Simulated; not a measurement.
Calculated with an electronic-structure code (gas phase, PBE0-D4/def2-TZVP geometries, no zero-point term in ΔE). CBS: MP2 limit from def2 TZ/QZ plus the TZ coupled-cluster correction, frozen cores. This one scheme is used for every species. Functionals use def2-TZVPP. B3LYP here is the variant with VWN-RPA as its local correlation; programs differ in this. HSE06 is defined as in plane-wave codes. Elements past krypton have def2 core potentials. For Te outer-core shells are correlated without core-valence functions, which leaves a few kJ/mol of doubt a bond. One conformer a species, not always the lowest.

`NC#C[SiH3]` + H₂Te → `[SiH3][TeH]` + `C#CN`  (ligand exchange at the Si–C bond)

| level | ΔE (kJ/mol) |
| --- | --- |
| LDA (SPW92) | -11.0 |
| PBE-D4 | -14.3 |
| PBE0-D4 | -15.8 |
| B3LYP-D4 | -9.8 |
| HSE06 | -14.9 |
| HF/def2-SVP | -7.3 |
| MP2/def2-TZVPP | -12.4 |
| MP2/CBS(def2) | -19.5 |

Problem. What does CCSD(T)/CBS give? (An estimate is asked.)

Solution. The calculation gave: -15.9 kJ/mol. The listed levels differ from it by 4.9, 1.6, 0.1, 6.1, 1.0, 8.6, 3.5, -3.6 kJ/mol.

Largest T1 diagnostic among the species: 0.013.

At CCSD(T), def2-SVP lies +9.7 kJ/mol from the extrapolated value and def2-TZVPP +7.1 kJ/mol. From r2SCAN to r2SCAN0 (25 % exact exchange), in def2-TZVPP and without D4, ΔE moves by −3.4 kJ/mol.

CCSD(T)/CBS has its own doubt, a few kJ/mol and more with outer-core shells, so smaller differences from it don't rank the levels.

Wall-clock times of runs on species here (3 to 9 atoms): CCSD(T)/def2-SVP single point (4 runs), 0.25 to 2.8 s each; PBE0-D4/def2-TZVPP single point (4 runs), 0.25 to 2.8 s each; PBE0-D4/def2-TZVP relaxation (4 runs), 1.4 to 18 s each; PBE0-D4/def2-TZVP vibrational analysis (4 runs), 1.5 s to 2 min each. They ran on 2 threads of Arm Neoverse V1 (where recorded). Some hosts were shared, so the times are rough. The program was a development build.
